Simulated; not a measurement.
Consider the redistribution: `[NH2][GeH]([OH])[CH2]F` + `O=C[SiH](O)S` → `[NH2][GeH]([OH])[SH]` + `O=C[SiH](O)CF`.

Gas-phase electronic energies from the program, PBE0-D4/def2-TZVP geometries. CCSD(T)/CBS is the MP2 limit (def2-TZVPP, def2-QZVPP) plus CCSD(T) − MP2 in def2-TZVPP, frozen cores. DFT in def2-TZVPP. For Ge outer-core shells are correlated without core-valence functions, which leaves a few kJ/mol of doubt a bond. Scalar relativity is left out up to krypton. One conformer a species, not always the lowest.

`[NH2][GeH]([OH])[CH2]F`:

Z-matrix (Å, degrees):
```
Ge
O 1 1.780
C 1 1.977 2 110.1
N 1 1.823 2 108.3 3 115.8
H 1 1.538 2 104.2 3 -121.2
H 2 0.961 1 110.3 3 -92.0
F 3 1.392 1 109.6 2 98.6
H 3 1.093 1 110.6 2 -20.9
H 3 1.094 1 111.3 2 -142.0
H 4 1.009 1 115.0 2 -125.4
H 4 1.008 1 117.9 2 101.0
```

`O=C[SiH](O)S`:

Z-matrix (Å, degrees):
```
Si
C 1 1.922
S 1 2.125 2 109.0
O 1 1.632 2 103.1 3 123.0
H 1 1.480 2 113.0 3 -115.4
O 2 1.210 1 117.8 3 -116.3
H 2 1.113 1 122.6 3 61.3
H 3 1.345 1 94.3 2 55.3
H 4 0.965 1 112.2 2 -5.7
```

`[NH2][GeH]([OH])[SH]`:

Z-matrix (Å, degrees):
```
Ge
O 1 1.773
S 1 2.239 2 108.4
N 1 1.814 2 103.4 3 -121.2
H 1 1.535 2 111.8 3 119.5
H 2 0.960 1 110.9 3 -14.8
H 3 1.343 1 93.7 2 95.9
H 4 1.010 1 113.9 2 42.4
H 4 1.010 1 116.3 2 171.9
```

`O=C[SiH](O)CF`:

```xyz
11

O     1.464   -0.078   -2.032
C     0.363   -0.361   -1.614
Si    0.177   -0.543    0.291
O     1.683   -0.264    0.866
C    -1.040    0.749    0.942
F    -2.295    0.480    0.396
H    -0.475   -0.491   -2.333
H    -0.322   -1.899    0.635
H     2.316   -0.078    0.162
H    -1.123    0.720    2.033
H    -0.748    1.764    0.655
```

Is it downhill or uphill in electronic energy at CCSD(T)/CBS, and by how much? (Best estimate.)

Computed: Uphill: ΔE = +7.1 kJ/mol.

What do these levels give: PBE-D4, r2SCAN-D4, B2PLYP, MP2/def2-TZVPP, CCSD/def2-TZVPP, MP2/CBS(def2)? (Best estimate.)

The program gave: PBE-D4 6.0, r2SCAN-D4 5.2, B2PLYP 4.2, MP2/def2-TZVPP 7.5, CCSD/def2-TZVPP 5.1, MP2/CBS(def2) 8.6 kJ/mol.

Largest T1 diagnostic among the species: 0.014.

In def2-TZVPP, CCSD(T) changes the Hartree–Fock value by +8.7 kJ/mol (the triples alone add +0.9 kJ/mol) and MP2 changes it by +10.2 kJ/mol.

Wall times of runs on species here (9 to 11 atoms): PBE-D4/def2-TZVPP single point (4 runs), 1.6 to 2.7 s each; PBE0-D4/def2-TZVPP single point (4 runs), 2 to 3.5 s each; r2SCAN-D4/def2-TZVPP single point (4 runs), 2.6 to 5.5 s each; PBE0-D4/def2-TZVP relaxation (4 runs), 26 to 63 s each; PBE0-D4/def2-TZVP vibrational analysis (2 runs), 1.9 to 3.1 min each; CCSD(T)/def2-TZVPP single point (4 runs), 59 s to 5.6 min each. They ran on 4 threads of Arm Neoverse V2 or Intel Xeon Platinum 8488C (where recorded). Some hosts were shared, and the program was a development build.
